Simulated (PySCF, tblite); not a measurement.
Isomers of C3H8ClOSi2 (doublet state). Computed with GFN2-xTB (tblite): harmonic, unscaled wavenumbers at the GFN2-xTB geometry, gas phase. Against measured fundamentals such values can be off by several per cent, at times by over 20. Modes of hydrogen on silicon can be 10 to 20 % off. One conformer each. Open shells enter through the occupations alone, without spin polarisation, and single modes of such species can be off by tens of per cent.

Electronic energies: B3LYP/pcH-1 single points on the GFN2-xTB geometries (PySCF, gas phase).

| SMILES | electronic energy, lowest = 0 (kJ/mol) |
| --- | --- |
| C[C@@H]1C[Si@@H](Cl)O[SiH]1 | 6.7 |
| C[C@H]1C[Si](Cl)O[SiH2]1 | 0.0 |
| [CH2][C@@H]1C[Si@@H](Cl)O[SiH2]1 | 51.4 |

How do GFN2-xTB zero-point energies change the relative energies?

| SMILES | ZPE (kJ/mol) | of it from modes above 1550 cm⁻¹ | electronic (kJ/mol) | with ZPE, lowest = 0 (kJ/mol) | lowest mode (cm⁻¹) | rings |
| --- | --- | --- | --- | --- | --- | --- |
| C[C@H]1C[Si](Cl)O[SiH2]1 | 277.3 | 135.0 | 0.0 | 0.0 | 58 | 1 |
| C[C@@H]1C[Si@@H](Cl)O[SiH]1 | 277.2 | 134.5 | 6.7 | 6.6 | 73 | 1 |
| [CH2][C@@H]1C[Si@@H](Cl)O[SiH2]1 | 260.9 | 132.5 | 51.4 | 35.0 | 73 | 1 |

The zero-point energies span 16.4 kJ/mol, from `[CH2][C@@H]1C[Si@@H](Cl)O[SiH2]1` to `C[C@H]1C[Si](Cl)O[SiH2]1`. The order is unchanged.

And how do the electronic energies of GFN2-xTB itself compare?

`C[C@H]1C[Si](Cl)O[SiH2]1` 0.0; `C[C@@H]1C[Si@@H](Cl)O[SiH]1` 0.3; `[CH2][C@@H]1C[Si@@H](Cl)O[SiH2]1` 48.1 kJ/mol, lowest = 0. Against the energies above, taken from the same isomer `C[C@H]1C[Si](Cl)O[SiH2]1`, the largest difference is 6.4 kJ/mol.

What do entropy and thermal enthalpy add at 298.15 K and 1 bar (rigid rotor, harmonic oscillator, one conformer each)?

| SMILES | point group | symmetry number | S (J/(mol K)) | H − H(0) (kJ/mol) | ZPE + H − H(0) − TS (kJ/mol) |
| --- | --- | --- | --- | --- | --- |
| C[C@H]1C[Si](Cl)O[SiH2]1 | C1 | 1 | 401.6 | 26.63 | 184.2 |
| C[C@@H]1C[Si@@H](Cl)O[SiH]1 | C1 | 1 | 397.4 | 26.28 | 185.0 |
| [CH2][C@@H]1C[Si@@H](Cl)O[SiH2]1 | C1 | 1 | 402.8 | 27.63 | 168.4 |

S holds R ln(2S + 1) for the spin.

Wall-clock times with 15 atoms in the input: PySCF (3 runs), 1.8 to 2.2 min each. They ran on one thread of various AMD EPYC and Arm Neoverse processors. The hosts were shared, so the times are rough.
